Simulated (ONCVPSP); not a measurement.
**Before and after: ONCV potential for fermium**

Fm, optimised norm-conserving Vanderbilt (ONCV), made with ONCVPSP 4.0.1 (PBE, scalar-relativistic). Core [Xe] 4f14 5d10, reference 5f12 6s2 6p6 7s1 (charge +1). Waves: 6s+7s: rc 2.30 bohr, ncon 3, nbas 7, qcut 6.3 1/bohr, 2 projectors; 6p: rc 2.70 bohr, ncon 5, nbas 8, qcut 6.3 1/bohr, 2 projectors, debl 2.8 Ha; d scattering state at 0.23 Ha: rc 2.10 bohr, ncon 4, nbas 7, qcut 5 1/bohr, 2 projectors, debl 1 Ha; 5f: rc 1.45 bohr, ncon 4, nbas 9, qcut 13.6 1/bohr, 2 projectors, debl 2.5 Ha. Local part: polynomial inside 1.40 bohr (lpopt 5, dvloc0 0 Ha). Core correction: none.

In the d channel the program set the typed energies aside and used 0.050, 1.050 Ha.

Change: p: qcut 3.6.

Cutoffs: the cutoffs (Ha) at which the residual kinetic energy of the hardest occupied pseudo-wave falls to 1 and 0.1 mHa per electron; they do not see the model core or the augmentation charge, which bear on the density cutoff. Errors are all-electron minus pseudo energies relative to the spin-unpolarised reference configuration.

How do hardness, ghosts and transferability respond?

The potential gets neither clearly harder nor softer (65 Ha and 73 Ha → 65 Ha and 73 Ha); the f channel sets the loose cutoff, while the largest relative change is in p, which becomes softer; the errors of the 4 common tests hardly move; neither file shows a bound ghost.

```csv
quantity,base,changed
"cutoff, loose",65 Ha,65 Ha
"cutoff, tight",73 Ha,73 Ha
loose cutoff by channel,"s 12 Ha, p 9.4 Ha, f 65 Ha","s 12 Ha, p 6.4 Ha, f 65 Ha"
bound ghosts,none,none
GHOST(+) flags under 300 eV,"s at 17.3 eV, p at 122.8 eV","s at 17.3 eV, p at 114.1 eV"
"error for 5f12 6s2 6p6 7s2, meV [ΔE -6.74 eV]",+5.4,+5.4
"error for 5f12 6s2 6p6 7s0, meV [ΔE 12.63 eV]",-8.3,-8.3
"error for 5f11 6s2 6p6 7s0, meV [ΔE 39.80 eV]",+61,+67
"error for 5f12 6s2 6p6 6d1 7s0, meV [ΔE 3.40 eV]",-9.9,-9.9
s: phases at 2.33 bohr within 0.05 rad from the reference energy up to (Ha; the scan ends near 5),0.6,0.6
p: phases at 2.74 bohr within 0.05 rad from the reference energy up to (Ha; the scan ends near 5),3.7,3.4
d: phases at 2.13 bohr within 0.05 rad from the reference energy up to (Ha; the scan ends near 5),3.4,3.4
f: phases at 1.47 bohr within 0.05 rad from the reference energy up to (Ha; the scan ends near 5),to the end of the scan,to the end of the scan
```

Timing: of two timed runs behind this, the shorter took 6.2 s of wall time and the longer 6.8 s, on one thread (processor not recorded).
